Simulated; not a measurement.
Consider the ligand exchange at the Si–C bond: `[SiH3]C#CS` + `OC(F)(F)F` → `FC(F)(F)O[SiH3]` + `C#CS`.

Gas-phase electronic energies from the program, PBE0-D4/def2-TZVP geometries. CCSD(T)/CBS adds triple-zeta CCSD(T) − MP2 to the extrapolated MP2 energy (def2 sets, frozen cores). This one scheme is used for every species. DFT in def2-TZVPP. Each species was taken in one conformer, which may not be the lowest.

```csv
level,ΔE (eV)
ωB97X-V,-0.46
MP2/def2-SVP,-0.34
CCSD(T)/def2-SVP,-0.35
SCS-MP2/def2-TZVPP,-0.45
```

What does CCSD(T)/CBS give? (An estimate is asked.)

The program gave: -0.45 eV. The listed levels differ from it by -0.01, 0.11, 0.10, 0.00 eV.

Largest T1 diagnostic among the species: 0.013.

In def2-TZVPP, CCSD(T) changes the Hartree–Fock value by +0.12 eV (the triples alone add +0.03 eV) and MP2 changes it by +0.14 eV. From PBE to PBE0 (25 % exact exchange), in def2-TZVPP and without D4, ΔE moves by −0.04 eV.

CCSD(T)/CBS has its own doubt, a few kJ/mol and more with outer-core shells, so smaller differences from it don't rank the levels.

Wall-clock times of runs on species here (5 to 9 atoms): PBE0-D4/def2-TZVPP single point (4 runs), 1.4 to 3.1 s each; PBE0-D4/def2-TZVP vibrational analysis (4 runs), 43 s to 2.3 min each. They ran on 2 to 4 threads of Arm Neoverse V1 (where recorded). Some hosts were shared with other jobs. The program was a development build.
